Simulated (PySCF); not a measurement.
**Optical rotation: SMILES N#C[SiH2][C@H]1C[Si@@H]1[Se][SiH3], C₃H₉NSeSi₃**

Cartesian coordinates in Å; atom numbers follow the order of the lines, from 1:
```xyz
17

N    -3.327   -2.841    1.000
C    -3.029   -1.818    0.580
Si   -2.547   -0.156   -0.122
C    -0.681   -0.025    0.060
C    -0.017    1.302   -0.386
Si    0.220    0.914    1.439
Se    2.229    0.187    2.232
Si    3.322   -0.481    0.337
H    -3.245    0.868    0.659
H    -2.978   -0.153   -1.525
H    -0.161   -0.903   -0.315
H    -0.698    2.088   -0.681
H     0.799    1.205   -1.091
H    -0.487    1.642    2.474
H     3.592    0.700   -0.477
H     2.466   -1.418   -0.384
H     4.536   -1.101    0.841
```

Method used: PySCF 2.14.0, TDDFT BHandHLYP/def2-SVPD circular dichroism and optical rotation, one conformer, gas phase. Geometry: GFN2-xTB.

The molecule is flexible and this is one conformer; a measurement averages over conformers. The calculation is non-relativistic, which matters for the atoms heavier than Zn.

Stereocentres: C4 R, Si6 S.

(1) What is the specific rotation at 633, 589.3, 546, 436, 405, 365, 355 nm?

(2) And for the mirror image at 589.3 nm?

(3) What is the molar rotation [Φ] = [α]·M/100 of the geometry above at 589.3 nm?

Answers

(1) [α] in deg dm⁻¹ (g/mL)⁻¹:
| λ (nm) | origin-invariant length gauge | modified velocity gauge | length gauge (centre of mass) | isotropic polarisability (au) |
| --- | --- | --- | --- | --- |
| 633 | +315.7 | +314.9 | +319.3 | 147.9 |
| 589.3 | +373.9 | +373.0 | +378.1 | 148.7 |
| 546 | +450.0 | +449.1 | +455.0 | 149.7 |
| 436 | +809.9 | +809.3 | +818.7 | 153.9 |
| 405 | +1000.9 | +1000.6 | +1011.6 | 155.9 |
| 365 | +1381.5 | +1382.6 | +1396.1 | 159.5 |
| 355 | +1514.8 | +1516.5 | +1530.6 | 160.6 |

(2) -373.9 deg dm⁻¹ (g/mL)⁻¹ (origin-invariant length gauge): the same size and the opposite sign.

(3) With M = 222.34 g/mol, +831.3 deg cm² dmol⁻¹ (origin-invariant length gauge).

The first excitation lies at 5.21 eV (238 nm) with R = +0.5 × 10⁻⁴⁰ esu² cm² (velocity form).

Timing: the PySCF run behind this (17 atoms in its input) took 2.5 min of wall time on one thread of Arm Neoverse V2, with a peak memory of 1.2 GiB. The host was shared with other jobs, which can slow a run.
